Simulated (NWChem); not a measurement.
System: C₂H₆OSe; SMILES OCC[SeH]

```xyz
10

O     -0.8517     2.1274    -0.0926
C      0.4395     1.7627     0.3718
C      0.9925     0.5041    -0.2925
Se    -0.1232    -1.1094     0.0319
H     -0.7731     2.3823    -1.0255
H      1.1594     2.5851     0.2192
H      0.3348     1.6060     1.4488
H      1.9789     0.2611     0.1141
H      1.0976     0.6437    -1.3733
H     -1.3886    -0.3798    -0.2032
```
Atoms are numbered in this order, from 1.

Program: NWChem. Geometry: optimised at B3LYP/6-31G* (spherical d). B3LYP is NWChem's, with the RPA form of VWN correlation. Total energies of different functionals are on different scales.

```
level                energy (Ha)  highest occupied level (eV)  orbital gap (eV)  dipole (D)
-------------------  -----------  ---------------------------  ----------------  ----------
PBE/def2-TZVP         -2556.0978                        -5.28              4.55        2.44
B3LYP/def2-TZVP       -2556.6903                            …                 …        2.47
TPSSh/def2-TZVP       -2556.5887                        -5.85              5.63        2.51
BLYP/def2-TZVP        -2556.6249                        -5.13              4.47        2.41
CAM-B3LYP/def2-TZVP   -2556.7015                        -7.78              8.92        2.50
```

Task: Fill in the missing entries.

Result: 
- B3LYP/def2-TZVP, highest occupied level (eV): -6.23
- B3LYP/def2-TZVP, orbital gap (eV): 6.12
